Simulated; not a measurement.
Charge is removed step by step from the 7s up level of Fr, starting from [Rn] 7s(up 1, down 0). Calculated with a radial shooting solver on a logarithmic mesh with Libxc functionals: scalar-relativistic Kohn-Sham, PBE, spin-polarised, spherical densities, finite nucleus; Fermi nuclear charge, rms radius 5.6951 fm.

removed (e),E - E(0) (eV),eigenvalue (eV),E minus straight line (eV)
0,0.000,-2.354,0.000
0.125,0.321,-2.780,-0.198
0.25,0.695,-3.217,-0.342
0.375,1.125,-3.663,-0.431
0.5,1.612,-4.121,-0.463
0.625,2.156,-4.593,-0.438
0.75,2.760,-5.080,-0.352
0.875,3.426,-5.574,-0.205
1,4.150,-5.938,0.000

Removing the whole electron costs 4.150 eV by Delta-SCF, against 2.354 eV from minus the eigenvalue at the starting occupation. Slater's transition state (half an electron removed) gives 4.121 eV. Integrating minus the eigenvalue over the occupation (Janak's theorem) gives 4.149 eV. In this scalar-relativistic scheme the density is built from large components alone, so the theorem holds only approximately. The mean slope of the eigenvalue, de/dn, is 3.58 eV per electron. Ionisation energy of Fr in the NIST Atomic Spectra Database: 4.073 eV (measured).

Beside tabulated values, note that scalar-relativistic runs lack spin-orbit coupling.

Cost: 9 timed runs behind this took 0.29 to 0.31 s of wall time each (median 0.3 s), on one thread (processor not recorded).
